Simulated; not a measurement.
Reactions of `CCC[S][AlH2]`.

Computed with an electronic-structure code on PBE0-D4/def2-TZVP structures; ΔE is electronic, products minus reactants. CCSD(T)/CBS is the MP2 limit (def2-TZVPP, def2-QZVPP) plus CCSD(T) − MP2 in def2-TZVPP, frozen cores. This one scheme is used for every species. Functionals use def2-TZVPP. B3LYP here is the variant with VWN-RPA as its local correlation; programs differ in this. Each species was taken in one conformer, which may not be the lowest. Close contacts that the SMILES don't draw, and that count in the energies: Al···F 2.00 Å in `FC[S][AlH2]`; Al···F 2.08 Å in `C=C(F)[SiH2][O][AlH2]`.

```
                                                           reaction  ωB97X-V (eV)  HF/CBS(def2) (eV)  r2SCAN-D4 (eV)  B3LYP-D4 (eV)  CCSD(T)/CBS(def2) (eV)
                      `CCC[S][AlH2]` + H–F → `FC[S][AlH2]` + ethane          0.30               0.25            0.31           0.36                    0.48
       `CCC[S][AlH2]` + tert-butanol → `CC(C)(C)[O][AlH2]` + `CCCS`         -0.25              -0.29           -0.20          -0.28                   -0.21
          `CCC[S][AlH2]` + `COC(=O)O` → `CCOC(=O)OC` + `C[S][AlH2]`          0.33               0.28            0.35           0.32                    0.39
                   `CCC[S][AlH2]` + `NCF` → `FC[NH][AlH2]` + `CCCS`          0.23               0.21            0.28           0.23                    0.25
           `CCC[S][AlH2]` + `N=C(N)O` → `N=C(O)[NH][AlH2]` + `CCCS`          0.06               0.04            0.11           0.06                    0.06
                       `CCC[S][AlH2]` + H₂O → `CCCO` + `[AlH2][SH]`          0.25               0.10            0.29           0.29                    0.37
                        `CCC[S][AlH2]` + H₂ → `C[S][AlH2]` + ethane         -0.58              -0.83           -0.57          -0.60                   -0.54
        `CCC[S][AlH2]` + `OC(F)(F)F` → `CCOC(F)(F)F` + `C[S][AlH2]`          0.29               0.22            0.32           0.30                    0.37
`CCC[S][AlH2]` + `C=C(F)[SiH2]O` → `C=C(F)[SiH2][O][AlH2]` + `CCCS`         -0.72              -0.75           -0.69          -0.70                   -0.72
              `CCC[S][AlH2]` + `[SiH3]S` → `[AlH2][SiH2]S` + `CCCS`          1.15               1.23            1.19           1.16                    1.19
```

Largest T1 diagnostic: 0.014, for `COC(=O)O`.

Wall-clock times of runs on species here (2 to 17 atoms): CCSD(T)/def2-QZVPP single point (5 runs), 0.15 s to 4.8 min each on 2 threads; r2SCAN-D4/def2-TZVPP single point (24 runs), 0.2 to 15 s each on 2 to 4 threads, plus one NVIDIA H100 GPU for 3 of the runs; MP2/def2-QZVPP single point (19 runs), 5.5 to 50 s each on 2 to 4 threads, plus one NVIDIA H100 GPU for 3 of the runs; PBE0-D4/def2-TZVP vibrational analysis (16 runs), 0.15 s to 2.4 min each on 2 to 4 threads, plus one NVIDIA H100 GPU for one of the runs. They ran on various AMD EPYC, Arm Neoverse and Intel Xeon processors (where recorded). Some hosts and some GPUs were shared, and the program was a development build.
